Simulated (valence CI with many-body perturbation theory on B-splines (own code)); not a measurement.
**E1 transitions of Bk LXV**

Method: valence CI with perturbative core correlation (CI+MBPT): five valence electrons over a frozen Dirac-Fock core [Ar] 3d10, a basis of 9 s, 9 p, 8 d, 6 f, 3 g, 1 h functions for each j, with the one-electron correlation potential Σ1 (screened to all orders), the two-electron term Σ2, the three-electron term Σ3, Breit, model QED; selected single and double excitations, second order for the rest (own B-spline code, finite nucleus).

The last digits are not significant, and no measured levels were compared; by estimate large intervals hold to a few tenths of a per cent, small ones and those within an open d or f shell to about a per cent. Among the levels kept, up to 520 cm⁻¹ of a level comes from second order outside the variational space, and about a tenth of that is noise between levels of different J, which matters for small intervals.

Lines 1 to 50 of 221 in falling wavelength, among levels below 1012.3 eV, chosen from the strongest by gf and those to the six lowest levels. Wavelengths and rates use the calculated energies. Electric multipoles are in the length gauge, E1 and E2 with the static RPA response of the core. Weak lines are less certain than strong ones. Lines between different terms over intervals too small for the method are left out, as are lines whose strength nearly cancels. The highest levels of a list are the least certain.

Levels are named by their leading jj configuration (3d3/2^4 stands for four electrons in 3d with j = 3/2), which in mixed levels can hold well under half, so a name can repeat and another be missing. Letters in brackets count levels of one name in rising energy.

```
λ vac (nm)                               Upper                               Lower   A (s⁻¹)  S (a.u.) with core polarisation  S without
     17.24          (4s^2 4p1/2 4p3/2^2) J=3/2          (4s^2 4p1/2^2 4d5/2) J=5/2  1.13e+06                         1.14e-05   1.21e-05
     15.58          (4s^2 4p1/2 4p3/2^2) J=5/2          (4s^2 4p1/2^2 4d5/2) J=5/2  3.86e+06                         4.32e-05   4.57e-05
     9.524  (4s 4p1/2^2 4p3/2 4d3/2) J=5/2 [a]  (4s^2 4p1/2 4p3/2 4d3/2) J=3/2 [b]  7.01e+09                         1.79e-02   1.89e-02
     8.753      (4s 4p1/2^2 4p3/2 4d3/2) J=7/2  (4s^2 4p1/2 4p3/2 4d3/2) J=5/2 [b]  1.84e+10                         4.88e-02   5.13e-02
     8.183  (4s 4p1/2^2 4p3/2 4d3/2) J=3/2 [b]  (4s^2 4p1/2 4p3/2 4d3/2) J=3/2 [b]  1.39e+10                         1.51e-02   1.59e-02
     8.100      (4s 4p1/2^2 4p3/2 4d5/2) J=9/2      (4s^2 4p1/2 4p3/2 4d5/2) J=9/2  2.06e+10                         5.41e-02   5.70e-02
     8.064  (4s 4p1/2^2 4p3/2 4d5/2) J=7/2 [a]  (4s^2 4p1/2 4p3/2 4d5/2) J=7/2 [b]  1.30e+10                         2.69e-02   2.84e-02
     7.975  (4s 4p1/2^2 4p3/2 4d3/2) J=5/2 [a]      (4s^2 4p1/2 4p3/2 4d3/2) J=7/2  6.08e+09                         9.14e-03   9.62e-03
     7.946  (4s 4p1/2^2 4p3/2 4d5/2) J=7/2 [a]  (4s^2 4p1/2 4p3/2 4d5/2) J=5/2 [b]  1.84e+10                         3.64e-02   3.83e-02
     7.877          (4s 4p1/2^2 4p3/2^2) J=5/2          (4s^2 4p1/2 4p3/2^2) J=5/2  2.33e+10                         3.37e-02   3.54e-02
     7.788  (4s 4p1/2^2 4p3/2 4d3/2) J=1/2 [b]  (4s^2 4p1/2 4p3/2 4d3/2) J=1/2 [b]  2.37e+10                         1.11e-02   1.16e-02
     7.655      (4s 4p1/2^2 4p3/2 4d5/2) J=9/2  (4s^2 4p1/2 4p3/2 4d5/2) J=7/2 [a]  3.83e+10                         8.48e-02   8.92e-02
     7.639  (4s 4p1/2^2 4p3/2 4d3/2) J=5/2 [a]  (4s^2 4p1/2 4p3/2 4d3/2) J=3/2 [a]  9.36e+09                         1.24e-02   1.30e-02
     7.615  (4s 4p1/2^2 4p3/2 4d5/2) J=5/2 [a]  (4s^2 4p1/2 4p3/2 4d5/2) J=5/2 [a]  2.94e+10                         3.85e-02   4.05e-02
     7.609  (4s 4p1/2^2 4p3/2 4d3/2) J=5/2 [b]  (4s^2 4p1/2 4p3/2 4d3/2) J=5/2 [b]  1.80e+10                         2.35e-02   2.47e-02
     7.598  (4s 4p1/2^2 4p3/2 4d3/2) J=3/2 [a]  (4s^2 4p1/2 4p3/2 4d3/2) J=3/2 [a]  2.27e+10                         1.97e-02   2.07e-02
     7.584      (4s 4p1/2^2 4p3/2 4d3/2) J=7/2      (4s^2 4p1/2 4p3/2 4d3/2) J=7/2  2.98e+10                         5.13e-02   5.39e-02
     7.579  (4s 4p1/2^2 4p3/2 4d5/2) J=7/2 [b]  (4s^2 4p1/2 4p3/2 4d5/2) J=7/2 [b]  1.07e+10                         1.84e-02   1.94e-02
     7.577  (4s 4p1/2^2 4p3/2 4d3/2) J=1/2 [a]  (4s^2 4p1/2 4p3/2 4d3/2) J=1/2 [a]  3.48e+10                         1.49e-02   1.57e-02
     7.576  (4s 4p1/2^2 4p3/2 4d3/2) J=1/2 [a]  (4s^2 4p1/2 4p3/2 4d3/2) J=3/2 [a]  1.54e+10                         6.59e-03   6.93e-03
     7.575  (4s 4p1/2^2 4p3/2 4d3/2) J=5/2 [a]  (4s^2 4p1/2 4p3/2 4d3/2) J=5/2 [a]  2.89e+10                         3.72e-02   3.92e-02
     7.535  (4s 4p1/2^2 4p3/2 4d3/2) J=3/2 [a]  (4s^2 4p1/2 4p3/2 4d3/2) J=5/2 [a]  2.41e+10                         2.04e-02   2.14e-02
     7.513          (4s 4p1/2^2 4p3/2^2) J=5/2          (4s^2 4p1/2 4p3/2^2) J=3/2  3.31e+10                         4.15e-02   4.37e-02
     7.511            (4s 4p1/2 4p3/2^3) J=5/2                (4s^2 4p3/2^3) J=3/2  3.29e+10                         4.13e-02   4.35e-02
     7.485  (4s 4p1/2^2 4p3/2 4d5/2) J=5/2 [a]  (4s^2 4p1/2 4p3/2 4d5/2) J=3/2 [a]  3.78e+10                         4.69e-02   4.93e-02
     7.474  (4s 4p1/2^2 4p3/2 4d5/2) J=7/2 [b]  (4s^2 4p1/2 4p3/2 4d5/2) J=5/2 [b]  1.73e+10                         2.85e-02   2.99e-02
     7.471          (4s^2 4p1/2 4p3/2^2) J=3/2          (4s^2 4p1/2^2 4d3/2) J=3/2  9.44e+04                         7.77e-08   9.05e-08
     7.408      (4s 4p1/2^2 4p3/2 4d5/2) J=1/2  (4s^2 4p1/2 4p3/2 4d5/2) J=3/2 [b]  6.20e+10                         2.49e-02   2.62e-02
     7.341  (4s 4p1/2^2 4p3/2 4d5/2) J=3/2 [b]      (4s^2 4p1/2 4p3/2 4d5/2) J=1/2  3.32e+10                         2.60e-02   2.73e-02
     7.301          (4s 4p1/2^2 4p3/2^2) J=1/2          (4s^2 4p1/2 4p3/2^2) J=1/2  7.48e+10                         2.87e-02   3.02e-02
     7.255  (4s 4p1/2^2 4p3/2 4d5/2) J=3/2 [b]  (4s^2 4p1/2 4p3/2 4d5/2) J=3/2 [b]  4.44e+10                         3.34e-02   3.52e-02
     7.226  (4s 4p1/2^2 4p3/2 4d5/2) J=3/2 [a]  (4s^2 4p1/2 4p3/2 4d5/2) J=5/2 [a]  5.35e+10                         3.99e-02   4.19e-02
     7.221      (4s 4p1/2^2 4p3/2 4d3/2) J=7/2  (4s^2 4p1/2 4p3/2 4d3/2) J=5/2 [a]  6.58e+09                         9.78e-03   1.03e-02
     7.221          (4s 4p1/2^2 4p3/2^2) J=3/2          (4s^2 4p1/2 4p3/2^2) J=1/2  7.05e+07                         5.24e-05   5.45e-05
     7.142          (4s^2 4p1/2 4p3/2^2) J=5/2          (4s^2 4p1/2^2 4d3/2) J=3/2  3.97e+07                         4.28e-05   4.53e-05
     7.114  (4s 4p1/2^2 4p3/2 4d5/2) J=7/2 [a]      (4s^2 4p1/2 4p3/2 4d5/2) J=9/2  2.39e+10                         3.40e-02   3.58e-02
     7.108  (4s 4p1/2^2 4p3/2 4d5/2) J=3/2 [a]  (4s^2 4p1/2 4p3/2 4d5/2) J=3/2 [a]  1.52e+10                         1.08e-02   1.13e-02
     6.956  (4s 4p1/2^2 4p3/2 4d5/2) J=5/2 [b]  (4s^2 4p1/2 4p3/2 4d5/2) J=7/2 [b]  7.65e+10                         7.63e-02   8.02e-02
     6.868  (4s 4p1/2^2 4p3/2 4d5/2) J=5/2 [b]  (4s^2 4p1/2 4p3/2 4d5/2) J=5/2 [b]  2.70e+10                         2.59e-02   2.73e-02
     6.850            (4s 4p1/2 4p3/2^3) J=1/2                (4s^2 4p3/2^3) J=3/2  6.09e+10                         1.93e-02   2.03e-02
     6.814          (4s 4p1/2^2 4p3/2^2) J=3/2          (4s^2 4p1/2 4p3/2^2) J=5/2  8.79e+10                         5.49e-02   5.77e-02
     6.805        (4s 4p1/2 4p3/2^3) J=3/2 [b]                (4s^2 4p3/2^3) J=3/2  4.24e+10                         2.64e-02   2.77e-02
     6.768  (4s 4p1/2^2 4p3/2 4d5/2) J=7/2 [a]  (4s^2 4p1/2 4p3/2 4d5/2) J=7/2 [a]  1.12e+10                         1.37e-02   1.44e-02
     6.753  (4s 4p1/2^2 4p3/2 4d3/2) J=3/2 [b]  (4s^2 4p1/2 4p3/2 4d3/2) J=1/2 [a]  1.11e+10                         6.76e-03   7.10e-03
     6.733  (4s 4p1/2^2 4p3/2 4d5/2) J=7/2 [b]      (4s^2 4p1/2 4p3/2 4d5/2) J=9/2  5.85e+10                         7.05e-02   7.41e-02
     6.710  (4s 4p1/2^2 4p3/2 4d3/2) J=5/2 [b]      (4s^2 4p1/2 4p3/2 4d3/2) J=7/2  8.42e+10                         7.53e-02   7.92e-02
     6.702  (4s 4p1/2^2 4p3/2 4d3/2) J=3/2 [b]  (4s^2 4p1/2 4p3/2 4d3/2) J=5/2 [a]  3.94e+10                         2.34e-02   2.46e-02
     6.605          (4s 4p1/2^2 4p3/2^2) J=1/2          (4s^2 4p1/2 4p3/2^2) J=3/2  4.47e+08                         1.27e-04   1.32e-04
     6.540          (4s 4p1/2^2 4p3/2^2) J=3/2          (4s^2 4p1/2 4p3/2^2) J=3/2  2.91e+10                         1.61e-02   1.69e-02
     6.494  (4s 4p1/2^2 4p3/2 4d5/2) J=3/2 [b]  (4s^2 4p1/2 4p3/2 4d5/2) J=5/2 [a]  1.78e+10                         9.62e-03   1.01e-02
```

Time and hardware: the run behind this took 4.3 min of wall time on one thread of Arm Neoverse V1. The host was shared with other jobs, which can slow a run.
